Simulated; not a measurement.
The numbers below are computed, except where a source is named.
S3+, 13 electrons, occupied as [He] 2s2 2p5.75 3s2 3p1 3d0.25 (fractional occupations, a model configuration).

Level of theory: non-relativistic Kohn-Sham, AM05, spin-polarised, spherical densities, point nucleus; open shells are filled with parallel spins first (a radial shooting solver on a logarithmic mesh with Libxc functionals).

Energy parts (hartree):
| part | energy |
|---|---|
| total | -392.73666 |
| kinetic | 392.06933 |
| electron-nucleus | -914.38693 |
| Hartree | 152.48579 |
| exchange-correlation | -22.90485 |

Orbitals (lengths in bohr, moments of r in powers of bohr; r(90%) holds 90 % of the orbital's charge):
orbital,occ.,eigenvalue (hartree),r(90%),<r>,<1/r>,<r^2>
1s up,1,-89.78349,0.174,0.09750,15.52,0.01278
1s down,1,-89.75680,0.174,0.09747,15.53,0.01277
2s up,1,-9.48214,0.748,0.4781,3.066,0.2716
2s down,1,-9.44188,0.748,0.4782,3.064,0.2716
2p up,3,-7.54653,0.727,0.4376,2.982,0.2388
2p down,2.75,-7.49853,0.727,0.4379,2.979,0.2390
3s up,1,-1.99406,2.22,1.500,0.9213,2.567
3s down,1,-1.91813,2.23,1.508,0.9178,2.599
3p up,1,-1.55571,2.44,1.622,0.8333,3.038
3p down,0,-1.48278,2.48,1.639,0.8262,3.113
3d up,0.25,-0.94084,2.98,1.903,0.6411,4.279
3d down,0,-0.87957,3.11,1.964,0.6264,4.588
4s up,0,-0.71505,4.93,3.445,0.3987,13.36
4p up,0,-0.58880,5.54,3.846,0.3568,16.72

The highest occupied level is 3d up at -25.602 eV. The configuration is held as typed, so some empty levels lie below it. The spin density at the nucleus is -0.1876 e/bohr^3 (1s -0.4941, 2s 0.2309, 3s 0.0756), a Fermi contact field of -9.83 T. The electron density at the nucleus is 2667 e/bohr^3. Spin moment in Bohr magnetons: 1.5. Virial ratio -V/T = 2.00170.

The run behind this needed 0.13 s of wall time on one thread (processor not recorded).
